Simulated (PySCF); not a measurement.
C2H8BeN2, singlet, at a GFN2-xTB geometry (such geometries of metal compounds can be far from the true shape); PBE0/6-31G, IEF-PCM(water) run with PySCF.

This input is right and runs as meant.

PySCF was given this input:
```python
from pyscf import gto, scf, dft, solvent

mol = gto.M(
    atom='''
Be    0.68301237    0.57402744   -0.51969765
N     1.68589894    1.41688833   -1.28278456
H     2.64471810    1.59215778   -1.03386336
H     1.52936031    1.91588346   -2.14215342
N    -0.32157571   -0.27026346    0.24468392
C    -1.19967065    0.22806520    1.27393777
C    -0.53081257   -1.68242372    0.04277054
H    -2.25360024    0.07163966    1.00379872
H    -1.02078475   -0.28617739    2.22880218
H    -1.03317947    1.29224687    1.41722671
H    -0.33441165   -2.24669522    0.96539505
H    -1.56722714   -1.88887817   -0.25960841
H     0.13571210   -2.04650979   -0.73435227
''',
    basis='6-31g',
    verbose=3,
)

mf = dft.RKS(mol)
mf.xc = 'pbe0'
mf = mf.PCM()
mf.with_solvent.method = 'IEF-PCM'
mf.with_solvent.eps = 78.3553
mf.kernel()
```

It converges to -205.03348 Eh.

Edit:
```diff
 mf.with_solvent.method = 'IEF-PCM'
-mf.with_solvent.eps = 78.3553
+mf.with_solvent.eps = 1.78
 mf.kernel()
```

Task: What happens when this is run?

Result: The optical dielectric constant of water was typed for the static one. The run ends without an error, but with the wrong result: -205.02883 Eh against -205.03348 Eh for the correct input (2.92 kcal/mol).

Edit:
```diff
 mf.xc = 'pbe0'
-mf = mf.PCM()
-mf.with_solvent.method = 'IEF-PCM'
-mf.with_solvent.eps = 78.3553
+mf.PCM()
 mf.kernel()
```

Task: What does the program do after this edit?

Result: mf.PCM() returns a new object, which wasn't kept. The run ends without an error, but with the wrong result: -205.02665 Eh against -205.03348 Eh for the correct input (4.28 kcal/mol).

Edit:
```diff
 mf = mf.PCM()
-mf.with_solvent.method = 'IEF-PCM'
+mf.with_solvent.method = 'IEFPCM-SMD'
 mf.with_solvent.eps = 78.3553
```

Task: What does the program do after this edit?

Result: The model's name is misspelt. The run stops with an error: `RuntimeError: Unknown implicit solvent model: IEFPCM-SMD`.
